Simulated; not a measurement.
`C=C[Si](N)(O)Cl` + HBr → `N[Si](O)(Cl)Br` + `C=C`  (ligand exchange at the Si–C bond)

Computed with an electronic-structure code on PBE0-D4/def2-TZVP structures; ΔE is electronic, products minus reactants. CBS: MP2 limit from def2 TZ/QZ plus the TZ coupled-cluster correction, frozen cores. This one scheme is used for every species. Functionals use def2-TZVPP. B3LYP here is the variant with VWN-RPA as its local correlation; programs differ in this. For Br outer-core shells are correlated without core-valence functions, which leaves a few kJ/mol of doubt a bond. Scalar relativity is left out up to krypton. One conformer a species, not always the lowest.

Question: Is it downhill or uphill in electronic energy at CCSD(T)/CBS, and by how much? (Best estimate.)

Answer: Computed: Downhill: ΔE = -21.5 kcal/mol.

Question: What do these levels give: B3LYP-D4, ωB97X-V, ωB97M-V, B2PLYP, PBE, HF/def2-TZVPP, CCSD(T)/def2-TZVPP, HF/def2-QZVPP, MP2/def2-QZVPP, SCS-MP2/def2-QZVPP, HF/CBS(def2), MP2/CBS(def2)? (Best estimate.)

Answer: Computed: B3LYP-D4 -20.7, ωB97X-V -21.0, ωB97M-V -21.2, B2PLYP -21.2, PBE -21.0, HF/def2-TZVPP -22.8, CCSD(T)/def2-TZVPP -19.9, HF/def2-QZVPP -22.7, MP2/def2-QZVPP -22.1, SCS-MP2/def2-QZVPP -21.6, HF/CBS(def2) -22.7, MP2/CBS(def2) -22.8 kcal/mol.

Largest T1 diagnostic among the species: 0.011.

In def2-TZVPP, CCSD(T) changes the Hartree–Fock value by +2.8 kcal/mol (the triples alone add +0.3 kcal/mol) and MP2 changes it by +1.5 kcal/mol.

Wall-clock times of runs on species here (2 to 12 atoms): PBE0-D4/def2-TZVPP single point (4 runs), 0.5 to 5.5 s each on 2 threads, plus one NVIDIA H100 GPU for one of the runs; PBE0-D4/def2-TZVP vibrational analysis (3 runs), 3.5 to 64 s each on 2 threads, plus one NVIDIA H100 GPU for one of the runs. The processor was AMD EPYC 7R13. The hosts and some GPUs were shared with other jobs. The program was a development build.
